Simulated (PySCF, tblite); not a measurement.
C₄H₈FN₃Si.
Atom-mapped SMILES: `[N:1]#[C:2][Si@@H:3]1[NH:4][CH2:5][C@H:6]([CH2:7][F:8])[NH:9]1` (hydrogens: H10 on Si3; H11 on N4; H12, H13 on C5; H14 on C6; H15, H16 on C7; H17 on N9)

Cartesian coordinates in Å at the GFN2-xTB level; atoms count from 1:
```
atom  x, y, z in Å
N1     2.2754    2.9623    0.8005
C2     2.0251    1.8649    0.5903
Si3    1.6499    0.0509    0.3145
N4     0.8997   -0.0462   -1.2299
C5    -0.2719   -0.8942   -1.1905
C6    -0.8520   -0.7456    0.2193
C7    -1.7575    0.4872    0.3029
F8    -2.2878    0.5881    1.5672
N9     0.2860   -0.6320    1.1017
H10    2.8357   -0.7369    0.6440
H11    1.3950   -0.0688   -2.1048
H12   -0.0180   -1.9470   -1.3693
H13   -0.9948   -0.5793   -1.9491
H14   -1.4447   -1.6270    0.4947
H15   -1.1812    1.3995    0.1220
H16   -2.6026    0.4171   -0.3884
H17    0.0367   -0.4810    2.0650
```

Method used: PBE0/pcSseg-1 in PySCF (dipole) on a GFN2-xTB geometry, gas phase.

Masses are those of the commonest isotopes; rigid-rotor values at the optimised geometry. The values belong to one conformer with, in the numbering `[N:1]#[C:2][Si@@H:3]1[NH:4][CH2:5][C@H:6]([CH2:7][F:8])[NH:9]1`, C5–C6–C7–F8 179°, C2–Si3–N4–C5 -134°, Si3–N4–C5–C6 31°, N4–C5–C6–C7 84°, C5–C6–N9–Si3 28°.

Task: Give the principal moments of inertia and the rotational constants in cm⁻¹.

Result: Ia = 265.58, Ib = 477.32, Ic = 611.88 u·Å²; 505379 MHz·u·Å²/I gives 1903, 1059 and 825.9 MHz, that is A = 0.06348, B = 0.03532, C = 0.02755 cm⁻¹.

Task: Classify the top.

Result: An asymmetric top: κ = (2 × 1059 − 1903 − 825.9)/(1903 − 825.9) = -0.57.

Task: What does the inertial defect say?

Result: Not planar: Δ = Ic − Ia − Ib = -131.02 u·Å². For a rigid frame Δ = −2 Σ m c², so Σ m c² = 65.51 u·Å² lies off the ab plane: 13.89 from hydrogen and 51.62 from heavier atoms. The atom farthest from that plane is 1.75 Å away.

Task: Give the other two planar moments, Paa and Pbb, and the rms extents of the mass along the axes.

Result: Paa = Σ m a² = (Ib + Ic − Ia)/2 = 411.81 and Pbb = Σ m b² = (Ia + Ic − Ib)/2 = 200.07 u·Å². With the mass M = 145.05 u, the rms extents √(P/M) along a, b and c are 1.68, 1.17, 0.67 Å.

Task: Predict some low-J microwave lines.

Result: The dipole components are |μa| = 2.16 D, |μb| = 4.25 D, |μc| = 0.09 D. Intensities carry the squares of the components, which stand as 0.26 : 1.00 : 0.00 (a : b : c). Some lines, for components of 0.1 D or more:

| type | branch | J(Ka,Kc) | MHz | lower level (cm⁻¹) |
| --- | --- | --- | --- | --- |
| b | Q | 3(2,1) ← 3(1,2) | 2413 | 0.432 |
| b | R | 1(1,1) ← 0(0,0) | 2729 | 0.000 |
| b | Q | 2(2,1) ← 2(1,2) | 3231 | 0.209 |
| b | Q | 5(3,2) ← 5(2,3) | 4097 | 1.106 |
| b | Q | 5(2,4) ← 5(1,5) | 4739 | 0.909 |
| b | R | 3(0,3) ← 2(1,2) | 4842 | 0.209 |
| a | R | 3(0,3) ← 2(0,2) | 5495 | 0.187 |
| b | Q | 4(4,1) ← 4(3,2) | 6661 | 0.920 |
| b | R | 2(2,0) ← 1(1,1) | 6809 | 0.091 |
| a | R | 4(0,4) ← 3(0,3) | 7183 | 0.370 |
| b | R | 4(1,4) ← 3(0,3) | 7441 | 0.370 |
| a | R | 4(2,2) ← 3(2,1) | 7862 | 0.512 |
| b | R | 5(1,4) ← 4(2,3) | 7958 | 0.756 |
| b | Q | 5(5,1) ← 5(4,2) | 8559 | 1.460 |
| b | R | 5(0,5) ← 4(1,4) | 8564 | 0.619 |
| a | R | 5(4,1) ← 4(4,0) | 9520 | 1.142 |
| b | R | 3(3,1) ← 2(2,0) | 10439 | 0.318 |
| b | R | 4(2,2) ← 3(1,3) | 11668 | 0.385 |
| b | R | 5(3,2) ← 4(2,3) | 14583 | 0.756 |

Task: Estimate the classical rotational partition function at 100 K, 200 K and 500 K.

Result: Point group C1, symmetry number σ = 1; q = (√π/σ)·√((kT/h)³/(ABC)), k/h = 20836.6 MHz/K: 131000 at 100 K, 370000 at 200 K, 1460000 at 500 K.

Its GFN2-xTB frequencies are all real (lowest 43 cm⁻¹). No vibrational averaging or centrifugal distortion is included, and the geometry carries the error of its method. A rigid rotor knows nothing of inversion at nitrogen, which can split or shift real lines. Quadrupole hyperfine structure (14N) is left out.

Wall times with 17 atoms in the input: PBE0/pcSseg-1 NMR shielding in PySCF, 92 s, on one thread of Intel Xeon at 2.5 GHz. Time covers all that its run computed. The hosts were shared with other jobs.
